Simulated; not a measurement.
C₂H₅AlFGa (`C=[C](F)[GaH][AlH2]`). The species carries charge 0 and has multiplicity 1. The structure was optimised at the PBE0-D4/def2-TZVP level. It is one conformer, not always the lowest.

```xyz
10

C    -0.577    2.314   -0.264
C    -0.624    1.023    0.043
F    -1.750    0.558    0.649
Ga    0.806   -0.304   -0.296
Al    0.467   -2.695    0.403
H    -1.399    2.990   -0.047
H     0.306    2.712   -0.747
H     2.054    0.352   -1.003
H     0.903   -3.197    1.849
H    -0.187   -3.755   -0.587
```

(1) What is the dipole moment at B3LYP/def2-TZVPP? (Estimate.)

(2) And with PBE, r2SCAN, ωB97M-V? (An estimate is asked.)

(3) Give the Mulliken charges with B3LYP, ωB97M-V, r2SCAN in def2-TZVPP. (An estimate is asked.)

Results:

(1) Computed: 1.13 D, with components (0.96, 0.32, -0.50) D in this frame, pointing from negative to positive charge.

(2) Computed: PBE 0.98 D, r2SCAN 1.04 D, ωB97M-V 1.17 D.

(3) The calculation gave: 
```csv
atom,B3LYP,ωB97M-V,r2SCAN
C1,-0.22,-0.21,-0.17
C2,0.13,0.06,0.09
F3,-0.23,-0.22,-0.22
Ga4,0.04,0.02,0.03
Al5,0.40,0.38,0.49
H6,0.11,0.11,0.09
H7,0.11,0.11,0.09
H8,-0.06,-0.02,-0.07
H9,-0.14,-0.11,-0.16
H10,-0.14,-0.11,-0.16
```

B3LYP here is the variant with VWN-RPA as its local correlation; programs differ in this.

Wall-clock times of runs on this molecule (10 atoms): PBE0-D4/def2-TZVPP single point, 5.5 s; B97M-V/def2-TZVPP single point, 13 s; wB97M-V/def2-TZVPP single point, 18 s; PBE0-D4/def2-TZVP relaxation, 2.4 min; PBE0-D4/def2-TZVP vibrational analysis, 4.3 min. They ran on 4 threads of Arm Neoverse V1. The hosts were shared, so the times are rough. The program was a development build.
